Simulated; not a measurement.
`C[SiH2][SiH](C)F` + `[SH][Ti]([Cl])([Cl])[Cl]` → `C[SiH2]F` + `C[SiH2][S][Ti]([Cl])([Cl])[Cl]`  (redistribution)

Calculated with an electronic-structure code (gas phase, PBE0-D4/def2-TZVP geometries, no zero-point term in ΔE). CCSD(T)/CBS adds triple-zeta CCSD(T) − MP2 to the extrapolated MP2 energy (def2 sets, frozen cores). DFT in def2-TZVPP. For Ti outer-core shells are correlated without core-valence functions, which leaves a few kJ/mol of doubt a bond. Scalar relativity is left out up to krypton. Each species was taken in one conformer, which may not be the lowest.

```json
{"level": "LDA (SPW92)", "ΔE (kcal/mol)": "-18.6", "difference from CCSD(T)/CBS": "4.4"}
{"level": "BHLYP-D4", "ΔE (kcal/mol)": "-22.8", "difference from CCSD(T)/CBS": "0.2"}
{"level": "B2PLYP", "ΔE (kcal/mol)": "-21.5", "difference from CCSD(T)/CBS": "1.5"}
{"level": "BHLYP", "ΔE (kcal/mol)": "-20.2", "difference from CCSD(T)/CBS": "2.8"}
{"level": "RPA@PBE/def2-TZVPP", "ΔE (kcal/mol)": "-21.0", "difference from CCSD(T)/CBS": "2.0"}
{"level": "HF/def2-SVP", "ΔE (kcal/mol)": "-22.1", "difference from CCSD(T)/CBS": "0.9"}
{"level": "MP2/def2-SVP", "ΔE (kcal/mol)": "-26.7", "difference from CCSD(T)/CBS": "-3.7"}
{"level": "CCSD(T)/def2-SVP", "ΔE (kcal/mol)": "-23.5", "difference from CCSD(T)/CBS": "-0.5"}
{"level": "CCSD/def2-TZVPP", "ΔE (kcal/mol)": "-21.2", "difference from CCSD(T)/CBS": "1.8"}
{"level": "MP2/def2-QZVPP", "ΔE (kcal/mol)": "-26.6", "difference from CCSD(T)/CBS": "-3.6"}
{"level": "CCSD(T)/CBS", "ΔE (kcal/mol)": "-23.0", "difference from CCSD(T)/CBS": "0"}
```

Largest T1 diagnostic among the species: 0.026, so the coupled-cluster value is less sure than usual.

From BLYP to BHLYP (50 % exact exchange), in def2-TZVPP and without D4, ΔE moves by −3.3 kcal/mol. Leaving LDA and LC-ωPBE aside and taking each functional with its dispersion term where it has one, the values, not all of them listed here, spread over 4.2 kcal/mol, from BHLYP-D4 to PBE-D4. LDA lies −1.8 kcal/mol from PBE without D4.

CCSD(T)/CBS has its own doubt, a few kJ/mol and more with outer-core shells, so smaller differences from it don't rank the levels.

Wall times of runs on species here (6 to 14 atoms): PBE-D4/def2-TZVPP single point (4 runs), 1.6 to 6.5 s each on 2 to 4 threads, plus one NVIDIA H100 GPU for one of the runs; PBE0-D4/def2-TZVPP single point (4 runs), 1.9 to 8.6 s each on 2 to 4 threads, plus one NVIDIA H100 GPU for one of the runs; MP2/def2-QZVPP single point (4 runs), 9 to 34 s each on 2 to 4 threads, plus one NVIDIA H100 GPU for one of the runs; PBE0-D4/def2-TZVP vibrational analysis (4 runs), 59 s to 3.7 min each on 2 to 4 threads, plus one NVIDIA H100 GPU for one of the runs. They ran on AMD EPYC 7R13 or AMD EPYC 9R45 (where recorded). Some hosts and some GPUs were shared with other jobs. The program was a development build.
